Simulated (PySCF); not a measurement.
NICS in isomers of C7H11N2P.

NICS = −σ at a ghost point: NICS(0) at the centroid of the ring atoms, NICS(1) 1 Å to either side along the normal of their mean plane, zz for the tensor component along that normal. Level: GIAO PBE0/pcSseg-1 (PySCF, non-relativistic, gas phase) on the GFN2-xTB geometries, one conformer each. Atom numbers follow the mapped SMILES.

**Question.** Order these rings by mean NICS(1)zz, lowest (most negative) first (ppm).
A. ring C3–N4–N5–C9–P10 in `[CH3:1][CH2:2][c:3]1[n:4][n:5]([CH:6]2[CH2:7][CH2:8]2)[cH:9][p:10]1`
B. ring C2–C3–N4–C5–P6–C7 in `[CH3:1][c:2]1[cH:3][n:4][cH:5][p:6][c:7]1[N:8]([CH3:9])[CH3:10]`
C. ring C3–P4–C5–N6–N7 in `[CH2:1]=[CH:2][c:3]1[p:4][cH:5][n:6][n:7]1[CH:8]([CH3:9])[CH3:10]`
D. ring C2–C3–C4–P8–C9–N10 in `[CH3:1][c:2]1[cH:3][c:4]([N:5]([CH3:6])[CH3:7])[p:8][cH:9][n:10]1`
E. ring C1–N2–N3–C9–P10 in `[cH:1]1[n:2][n:3]([CH:4]2[CH2:5][CH2:6][CH2:7][CH2:8]2)[cH:9][p:10]1`

**Answer.** E (-30.8), A (-27.8), C (-26.1), B (-23.4), D (-21.9).

| SMILES | ring | NICS(0) | NICS(1) | NICS(1)zz | HOMA | rms pucker (Å) | ring atoms with four or more neighbours |
| --- | --- | --- | --- | --- | --- | --- | --- |
| c1nn(C2CCCC2)cp1 | 5-membered ring with 2 N and P; formal bonds all aromatic | -13.4 | -12.9 | -30.8 | 0.88 | 0.00 | 0 |
| CCc1nn(C2CC2)cp1 | 5-membered ring with 2 N and P; formal bonds all aromatic | -12.0 | -12.2 | -27.8 | 0.84 | 0.00 | 0 |
| C=Cc1pcnn1C(C)C | 5-membered ring with 2 N and P; formal bonds all aromatic | -11.1 | -11.5 | -26.1 | 0.85 | 0.00 | 0 |
| Cc1cncpc1N(C)C | 6-membered ring with N and P; formal bonds all aromatic | -6.9 | -10.1 | -23.4 | 0.84 | 0.03 | 0 |
| Cc1cc(N(C)C)pcn1 | 6-membered ring with N and P; formal bonds all aromatic | -6.7 | -9.6 | -21.9 | 0.83 | 0.00 | 0 |

NICS(0) gives the same order. The isotropic NICS(1) gives the same order. HOMA uses Krygowski's 1993 parameters. NICS(1) and NICS(1)zz are means over the two faces.

Cost: 5 timed runs behind this (PBE0/pcSseg-1 NMR shielding; inputs of 21 atoms) took 45 s to 3.4 min of wall time each (median 2.7 min), on one thread of Arm Neoverse V2 (where recorded). Some machines were shared with other jobs, which can slow a run.
